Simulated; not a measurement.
Species: C$_{2}$H$_{10}$N$_{2}$Si, charge 0, multiplicity 1. SMILES: C[Si](C)(N)N

Atoms: Si1, C2, C3, N4, N5, H6, H7, H8, H9, H10, H11, H12, H13, H14, H15. Bonds: Si1-C2, Si1-C3, Si1-N4, Si1-N5, C2-H6, C2-H7, C2-H8, C3-H9, C3-H10, C3-H11, N4-H12, N4-H13, N5-H14, N5-H15.

Optimised bond lengths (Å) and angles (degrees) at several levels: HF/def2-TZVP with the program; B3LYP-D3(BJ)/def2-TZVP with the program; PBE0/def2-TZVP with the program.

```tsv
coordinate	HF/def2-TZVP	B3LYP-D3(BJ)/def2-TZVP	PBE0/def2-TZVP
Si1-C2	1.880	1.876	1.874
Si1-N4	1.714	1.723	1.721
C2-H6	1.086	1.092	1.093
C2-H8	1.087	1.094	1.094
N4-H12	0.993	1.007	1.006
N4-H13	0.994	1.008	1.007
C2-Si1-C3	108.7	108.8	108.8
C2-Si1-N4	105.7	105.3	105.3
C2-Si1-N5	115.3	116.0	116.2
N4-Si1-N5	106.4	105.7	105.4
Si1-C2-H6	111.1	111.2	111.1
```
